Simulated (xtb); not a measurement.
C3H9BO3, charge +1, doublet, at a GFN2-xTB geometry (a state made from the parent by changing its charge; the spin is typed, not shown lowest); xtb with GFN2-xTB.

This input is right and runs as meant.

xtb was given this input:
```
$ xtb mol.xyz --gfn 2 --chrg 1 --uhf 1 --json

# file mol.xyz
16

B      0.00567934    -0.00429445     0.00143635
O      0.81387960     0.96705062     0.51017150
C      0.83120986     2.30819714     0.14169848
H      0.66266147     2.91315135     1.04456416
H      1.84844245     2.55815838    -0.19393716
H      0.09777583     2.54491792    -0.62957265
O      0.10173792    -1.28178914     0.46415876
C      0.97107655    -1.74423266     1.44674937
H      0.37109627    -2.20133857     2.24727767
H      1.56503160    -2.56514410     1.01911883
H      1.61702603    -0.96049626     1.84334560
O     -0.89861146     0.30188995    -0.97023060
C     -1.78464909    -0.57682729    -1.58448765
H     -1.70271370    -1.59547004    -1.20438019
H     -2.80373653    -0.18643051    -1.44793124
H     -1.60112840    -0.54629458    -2.66856327
```

It converges to -24.04404 Eh.

Edit:
```diff
-$ xtb mol.xyz --gfn 2 --chrg 1 --uhf 1 --json
+$ xtb mol.xyz --gfn 2 --chrg 1 --uhf 1 --alpb tfh --json
```

Task: What happens when this is run?

Result: The solvent name is misspelt. The program stops before any SCF cycle: `-1- solv_model_loadInternalParam: solvent: 'tfh' is not parametrized`.

Edit:
```diff
 # file mol.xyz
-16
+17
```

Task: What does the program do after this edit?

Result: The first line of the XYZ file counts one atom too many. The program stops before any SCF cycle: `-1- Error: Atom number missmatch in xyz file`.

Edit:
```diff
-B      0.00567934    -0.00429445     0.00143635
-O      0.81387960     0.96705062     0.51017150
-C      0.83120986     2.30819714     0.14169848
-H      0.66266147     2.91315135     1.04456416
-H      1.84844245     2.55815838    -0.19393716
-H      0.09777583     2.54491792    -0.62957265
-O      0.10173792    -1.28178914     0.46415876
-C      0.97107655    -1.74423266     1.44674937
-H      0.37109627    -2.20133857     2.24727767
-H      1.56503160    -2.56514410     1.01911883
-H      1.61702603    -0.96049626     1.84334560
-O     -0.89861146     0.30188995    -0.97023060
-C     -1.78464909    -0.57682729    -1.58448765
-H     -1.70271370    -1.59547004    -1.20438019
-H     -2.80373653    -0.18643051    -1.44793124
-H     -1.60112840    -0.54629458    -2.66856327
+B     0.01073240   -0.00811533    0.00271431
+O     1.53800954    1.82746082    0.96408441
+C     1.57075899    4.36186044    0.26777132
+H     1.25224869    5.50505821    1.97394018
+H     3.49304999    4.83421872   -0.36648812
+H     0.18476954    4.80919788   -1.18971988
+O     0.19225681   -2.42223042    0.87713293
+C     1.83506873   -3.29612203    2.73396008
+H     0.70127032   -4.15992700    4.24673932
+H     2.95748110   -4.84741982    1.92585548
+H     3.05573633   -1.81507488    3.48341834
+O    -1.69812955    0.57048933   -1.83347011
+C    -3.37249801   -1.09004560   -2.99424771
+H    -3.21766256   -3.01500142   -2.27594871
+H    -5.29829417   -0.35230261   -2.73619349
+H    -3.02569417   -1.03234714   -5.04285373
```

Task: What does the program do after this edit?

Result: Coordinates in bohr were typed where the program reads ångström. The run ends without an error, but with the wrong result: -21.73258 Eh against -24.04404 Eh for the correct input (2.31 Eh). Signs: gap 0.48 eV in place of 7.70 eV; gradient norm 0.185 Eh/bohr in place of 0.000 Eh/bohr.

Edit:
```diff
-H     -1.60112840    -0.54629458    -2.66856327
+H    -1,60112840   -0.54629458   -2.66856327
```

Task: Predict the outcome of the edited job.

Result: A coordinate of atom 16 has a decimal comma. The run ends without an error, but with the wrong result: -24.00818 Eh against -24.04404 Eh for the correct input (22.50 kcal/mol). Signs: gap 7.49 eV in place of 7.70 eV; gradient norm 0.094 Eh/bohr in place of 0.000 Eh/bohr.
